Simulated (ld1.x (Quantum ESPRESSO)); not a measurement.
# Logarithmic derivatives: thulium, RRKJ

ld1.x (Quantum ESPRESSO) 7.5 input, shortened:

```
&input
   title='Tm', zed=69., rel=2, dft='PZ', iswitch=3,
   config='[Xe] 4f13 5d0 6s2 6p0', rel_dist='average'
 /
 &inputp
   pseudotype=2, tm=.false., lloc=2,
   nlcc=.true., rcore=0.45
 /
4
5S  1  0   2.00   0.00  1.90  1.90  0.0
5P  2  1   6.00   0.00  2.25  2.25  0.0
4F  4  3  13.00   0.00  0.70  0.70  0.0
5D  3  2   0.00   0.00  3.35  3.35  0.0
 &test
   configts(1)='4f13 5s2 5p6 5d0 6s2 6p0'
 /
```

Open shells are filled in proportion to 2j + 1 (rel_dist='average').

Occupied shells without a wave of their own: 6s. They enter only through the test configuration that unscreens the potential, and ld1.x also counts them in the model core charge.

The phase is arctan(r·u′/u) with u = r·R(r), unwrapped; energies in Ry, scanned from -6 to 5 Ry. A pole is an energy at which the radial function vanishes at the test radius. The pseudo phase is shifted by a multiple of π to meet the all-electron one at the reference energy, and phase errors are pseudo minus all-electron; the curves can meet again beyond the range given. Levels narrower than the energy grid can be missing from the lists of poles. n/a: not evaluated, since a narrow level or a reset projector energy made the automatic matching unsafe.

Q: For each channel, where are the poles, and over which energies does the pseudopotential scatter like the atom?

A:

```csv
channel,radius (bohr),reference energy (Ry),"poles, all-electron","poles, pseudo",unbroken range about the reference energy with phases within 0.05 rad,phase error 1 Ry above the reference energy (rad)
s,3.66,-3.93,0.68,"0.02, 2.63",n/a,n/a
p1/2,3.66,-2.29,"-2.28, 1.41","-2.29, 1.26",not even at the reference energy,+0.001
p3/2,3.66,-1.87,"-1.84, 1.66","-1.86, 1.49",not even at the reference energy,+0.000
d3/2,3.66,-0.08,"0.26, 3.26","0.29, 3.53",not even at the reference energy,+0.052
d5/2,3.66,-0.07,"0.31, 3.33","0.29, 3.53",not even at the reference energy,+0.015
f5/2,3.66,-0.29,2.29,2.29,n/a,n/a
f7/2,3.66,-0.21,"-0.20, 2.30","-0.21, 2.31",not even at the reference energy,+0.021
```

A Bessel basis up to 400 Ry misses an occupied level by 0.02 Ry, so cutoffs and ghosts were not judged. The potential misses its own reference levels by up to 1.8 eV, so it is not fit for use. ld1.x takes every shell without a wave as core, so the model core holds the 6s electrons as well and exchange and correlation see them twice. This cancels in the reference configuration, but the file is broken for other ones, and its errors say nothing about a proper core correction.

Phases in the f5/2 channel:

| E (Ry) | all-electron | pseudo |
| --- | --- | --- |
| -6.00 | 1.463 | 1.463 |
| -5.48 | 1.459 | 1.459 |
| -4.96 | 1.454 | 1.454 |
| -4.44 | 1.448 | 1.448 |
| -3.92 | 1.440 | 1.441 |
| -3.40 | 1.432 | 1.432 |
| -2.88 | 1.422 | 1.422 |
| -2.36 | 1.409 | 1.409 |
| -1.84 | 1.392 | 1.393 |
| -1.32 | 1.369 | 1.370 |
| -0.80 | 1.333 | 1.334 |
| -0.28 | -1.700 | -1.783 |
| 0.24 | -1.970 | -1.966 |
| 0.76 | -2.390 | -2.371 |
| 1.28 | -4.067 | -4.045 |
| 1.80 | -4.570 | -4.566 |
| 2.32 | -4.719 | -4.718 |
| 2.84 | -4.828 | -4.824 |
| 3.36 | -5.011 | -4.985 |
| 3.88 | -6.244 | -5.763 |
| 4.40 | -7.565 | -7.448 |
| 4.92 | -7.739 | -7.692 |

Cost: the run behind this took 13 s on one thread (processor not recorded).
